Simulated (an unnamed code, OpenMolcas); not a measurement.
# A ladder of methods for CH2ClNSi (SMILES N#C[SiH2]Cl)

CH2ClNSi has 6 atoms, charge 0, and is taken as a singlet. SMILES: `N#C[SiH2]Cl`. The shape is that of a PBE0-D4/def2-TZVP optimisation.

```csv
atom,x (Å),y (Å),z (Å)
N,0.7184,-2.1817,0.8714
C,0.4115,-1.1475,0.4684
Si,-0.0524,0.5213,-0.1672
Cl,-1.8908,0.3884,-1.0283
H,0.9519,0.9125,-1.1739
H,-0.0967,1.4430,0.9832
```

Each level gives the energy change with the Si3–H6 bond stretched from 1.475 to 1.696 Å (eV). The values are calculated.

```tsv
level	kind	program	value (eV)
HF/def2-SVPD (restricted)	Hartree–Fock	unnamed code	0.40
SVWN5/def2-SVPD (restricted)	LDA	OpenMolcas	0.26
BLYP/def2-SVPD (restricted)	GGA	OpenMolcas	0.28
M06-2X/def2-SVPD (restricted)	hybrid meta-GGA	OpenMolcas	0.36
PBE0/def2-SVPD (restricted)	global hybrid	OpenMolcas	0.32
CAM-B3LYP/def2-SVPD (restricted)	range-separated hybrid	unnamed code	0.34
B2PLYP/def2-SVPD (restricted)	double hybrid	OpenMolcas	0.35
PBE-QIDH/def2-SVPD (restricted)	double hybrid	unnamed code	0.37
```

The first shape isn't each level's own minimum. The values span 0.26 to 0.40 eV.

Wall times with 6 atoms in the input: unnamed code (6 runs), 5.7 to 13 s each. They ran on one thread of Intel Xeon Platinum 8259CL (Skylake/Cascade Lake). The times give a sense of scale. The hosts were shared, and the unnamed code was a development build.
